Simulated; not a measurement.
Pu XXIX, 66 electrons, occupied as [Kr] 4d10 4f14 5s2 5p4. All-electron calculation, scalar-relativistic Kohn-Sham, exchange-only LDA, spin-polarised, spherical densities, point nucleus; open shells are filled with parallel spins first (spin-orbit coupling, left out, can overturn this in heavy ions). Program: a radial shooting solver on a logarithmic mesh with Libxc functionals.

Normalised radial functions P(r) = r R(r), r in bohr:

r,5p down
0.000534,0.0025
0.0007966,0.0047
0.001179,0.0087
0.001759,0.0164
0.002603,0.0304
0.003883,0.0562
0.005747,0.1005
0.008573,0.1748
0.01279,0.2839
0.01893,0.4078
0.02824,0.4774
0.04179,0.3459
0.06234,-0.1034
0.09226,-0.6020
0.1376,-0.4208
0.2053,0.5952
0.3039,0.7854
0.4533,-0.7096
0.6709,-1.5146
1.001,-0.6474
1.481,-0.0652
2.21,-0.0008

5p down: eigenvalue -878.44 eV, 3 radial nodes at r = 0.0579, 0.165, 0.385 bohr, <r> = 0.653 bohr, 90 % of the charge inside 0.913 bohr.

Cost: the calculation behind this took 0.29 s on one thread (processor not recorded).
